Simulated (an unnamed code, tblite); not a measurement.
Cost and result up the ladder for trans-W(py)2(CO)4 (C₁₄H₁₀N₂O₄W) (31 atoms). The state is a singlet with charge 0. Geometry: r2SCAN-D4/def2-SVP.

```xyz
31

W    -0.0006    0.0006    0.0000
N    -1.1074   -1.6826   -0.9539
C    -1.9977   -2.4300   -0.2570
C    -2.7067   -3.4877   -0.8174
C    -2.5069   -3.8132   -2.1607
C    -1.5911   -3.0485   -2.8865
C    -0.9200   -2.0052   -2.2568
H    -2.1329   -2.1525    0.7907
H    -3.4086   -4.0451   -0.1926
H    -3.0494   -4.6389   -2.6283
H    -1.3877   -3.2494   -3.9411
H    -0.1987   -1.3899   -2.7991
N     1.1070    1.6831    0.9540
C     0.6165    2.9466    0.9498
C     1.2783    4.0217    1.5339
C     2.5085    3.8123    2.1609
C     3.0215    2.5135    2.1705
C     2.3014    1.4890    1.5645
H    -0.3469    3.0799    0.4526
H     0.8205    5.0128    1.4903
H     3.0517    4.6375    2.6287
H     3.9785    2.2805    2.6435
H     2.6777    0.4636    1.5557
C    -0.7763   -0.1969    1.8790
O    -1.1270   -0.1866    2.9859
C     1.0435    0.6056   -1.6477
O     1.6984    1.0601   -2.4921
C    -1.6380    1.0611   -0.6039
O    -2.6221    1.5289   -1.0053
C     1.3681   -1.4690    0.3722
O     2.0464   -2.4014    0.5101
```

The unnamed code on 2 threads of AMD EPYC 7R13 on a shared host and a share (18 GiB) of an NVIDIA H100 80GB HBM3; xTB runs through tblite. Times are rough, summed over both states, and most runs start from the orbitals of an earlier one. No level here is sound enough to serve as a yardstick. The other state is a doublet.

In the def2 sets W takes a core potential; there is no spin–orbit coupling. The xTB rows come from tblite. LC-ωPBE has ω = 0.4 bohr⁻¹. Single mean-field runs in def2-TZVP are fitted with def2-universal-jkfit. HOMO above LUMO, or a gap near zero within one spin, warns that the state may not be the lowest or that an electron is smeared out.

Raw xTB energies of ions are shifted by several eV.

```
                            level  functions  wall time  vertical IE (eV)                                                                              remarks
                         GFN1-xTB        109          –             12.67                                                                                    –
                         GFN2-xTB         99          –             11.05                                                                                    –
                 PBE-D4/def2-TZVP        720       10 s              6.46  gap within one spin near zero (+1 doublet), restricted SCF unstable in HF (singlet)
revPBE-D4/def2-TZVP (with forces)        720       11 s              6.42                                              restricted SCF unstable in HF (singlet)
              r2SCAN-D4/def2-TZVP        720       14 s              6.38                                              restricted SCF unstable in HF (singlet)
  PBE0-D4/def2-TZVP (with forces)        720       16 s              6.27                                              restricted SCF unstable in HF (singlet)
                LC-ωPBE/def2-TZVP        720       24 s              5.80                                              restricted SCF unstable in HF (singlet)
                ωB97X-V/def2-TZVP        720       27 s              5.84                                              restricted SCF unstable in HF (singlet)
```
